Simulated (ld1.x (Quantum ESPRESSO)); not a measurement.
## Configuration tests for Gd (Z = 64) (PAW)

| Item | Value |
| --- | --- |
| Element | Gd (Z = 64) |
| Generator | ld1.x (Quantum ESPRESSO) 7.5 |
| Type | PAW |
| Functional | PBEsol |
| Relativity | scalar-relativistic |
| Frozen core | [Kr] 4d10 |
| Valence charge | 18 |
| Reference configuration | 4f7 5s2 5p6 5d1 6s1 6p1 |
| Partial waves | 5s (bound): rcut 1.70, rcutus 1.90 bohr; 6s (bound): rcut 1.70, rcutus 1.90 bohr; 5p (bound): rcut 2.60, rcutus 2.75 bohr; 6p (bound): rcut 2.60, rcutus 2.75 bohr; 5d (bound): rcut 2.00, rcutus 2.10 bohr; 5d channel at 0.55 Ry: rcut 2.00, rcutus 2.10 bohr; 4f (bound): rcut 1.00, rcutus 1.25 bohr; 4f channel at 0.35 Ry: rcut 1.00, rcutus 1.25 bohr |
| Local potential | all-electron potential smoothed inside 2.35 bohr (lloc = -1) |
| Core correction | Bessel-smoothed model core inside 1.30 bohr |
| Augmentation charge | BESSEL, radius 1.00 bohr |

Energies are relative to the spin-unpolarised reference configuration 4f7 5s2 5p6 5d1 6s1 6p1; without spin polarisation the order of configurations can differ from experiment. Not all tests gave a result: test run stopped at test 7 of 7 (negative rho), 1 before it not solved. Left out of the table: 4f7 5s2 5p6 5d1 6s0 6p1 (pseudo-atom not self-consistent, printed error +1.3 eV).

Its overlap operator is not positive definite in a basis up to 400 Ry (lowest eigenvalue s -129.38, p -1.21), so the file is unfit for use: the generalised eigenproblem breaks down once the basis is large enough, and its test numbers describe a broken file.

| valence configuration | charge | ΔE all-electron (eV) | error AE − PS (meV) |
| --- | --- | --- | --- |
| 4f7 5s2 5p6 5d1 6s2 6p0 | 0 | -2.899 | +20 |
| 4f7 5s2 5p6 5d1 6s1 6p0 | +1 | 3.775 | +16 |
| 4f7 5s2 5p6 5d1 6s0 6p0 | +2 | 15.821 | +17 |
| 4f7 5s2 5p6 5d2 6s0 6p0 | +1 | 4.862 | -20 |
| 4f6 5s2 5p6 5d1 6s2 6p0 | +1 | 13.378 | -894 |

Levels in the configuration 4f7 5s2 5p6 5d1 6s2 6p0:

```csv
level,all-electron (eV),pseudo (eV)
4f,-8.732,-8.511
5s,-49.765,-49.638
5p,-27.275,-27.270
5d,-2.555,-2.534
6s,-4.148,-4.152
```

These tests converged, but a pseudo level misses the all-electron one widely, so the file describes the atom poorly there or has found another state: 4f6 5s2 5p6 5d1 6s2 6p0: 4f by 2.6 eV (a node warning on the way).

The ghost test of this file was not conclusive.

Run time: the calculation behind this needed 4.7 s on one thread (processor not recorded).
